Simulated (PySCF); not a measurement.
Ga(H)(OH)2(PH3) (GaH6O2P), SMILES P.[OH][GaH][OH] (of its parts, which are bonded in the computed structure), neutral, multiplicity 1.

Geometry optimised at PBE-D3(BJ)/def2-SVP. The structure was generated by enumeration; whether it is a known compound was not checked. One conformer was computed; it need not be the lowest.

Two levels are set side by side: PBE/def2-TZVP (PySCF) and B3LYP/def2-TZVP (PySCF). Same geometry, gas phase. Differences are taken from unrounded values.

```tsv
quantity	B3LYP	PBE	PBE minus B3LYP
orbital gap (eV)	7.17	5.31	-1.86
highest occupied level (eV)	-7.57	-6.34	1.23
lowest empty level (eV)	-0.40	-1.03	-0.63
dipole moment (D)	2.86	2.71	-0.15
mean polarisability (bohr³)	64.9	68.0	3.1
```

Without exact exchange PBE keeps part of each electron's self-repulsion, which lifts occupied levels and narrows the gap. Loosely held outer electrons make PBE densities more polarisable. Differences between two approximate levels are no errors against the true value.

Rough cost on one machine, each run with all the roots and properties that it gave: B3LYP against PBE within a factor of 2.
